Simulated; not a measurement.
The numbers below are computed, except where a source is named.
Effect of the nuclear size on the astatine ion At3+, [Hg] 6p2. Code: a radial shooting solver on a logarithmic mesh with Libxc functionals. Model: Dirac Kohn-Sham, LDA (Slater exchange, Perdew-Wang correlation), spin-unpolarised, spherical densities, finite nucleus; open shells fill j = l - 1/2 first; Fermi nuclear charge, rms radius 5.5391 fm. The rms radius is varied about that value; shifts are against it.

rms radius (fm)	total energy shift (eV)	density at nucleus (e/bohr^3)	1s1/2 shift (meV)	2s1/2 shift (meV)	5s1/2 shift (meV)	5p1/2 shift (meV)	6s1/2 shift (meV)	6p1/2 shift (meV)	7s1/2 (empty) shift (meV)
4.7525	-46.6	3.75e+06	-18400	-2880	-37.9	0.415	-5.77	0.560	-1.37
5.3674	-10.5	3.541e+06	-4150	-649	-8.55	0.092	-1.30	0.126	-0.309
5.5391	0	3.489e+06	0.000	0.000	0.000	0.000	0.000	0.000	0.000
5.9324	24.7	3.378e+06	9760	1530	20.1	-0.215	3.06	-0.296	0.728
6.3644	52.8	3.268e+06	20900	3270	43.0	-0.457	6.54	-0.633	1.56

Slopes of the eigenvalues against <r^2> in GHz/fm^2, as finite differences over the two radii next to the reference (eigenvalue slopes, not the field-shift constants of lines): 1s1/2 526000, 2s1/2 82400, 5s1/2 1080, 5p1/2 -11.6, 6s1/2 165, 6p1/2 -16.0, 7s1/2 (empty) 39.3.

Timing: 5 timed runs behind this took 0.14 to 0.15 s of wall time each (median 0.14 s), on one thread (processor not recorded).
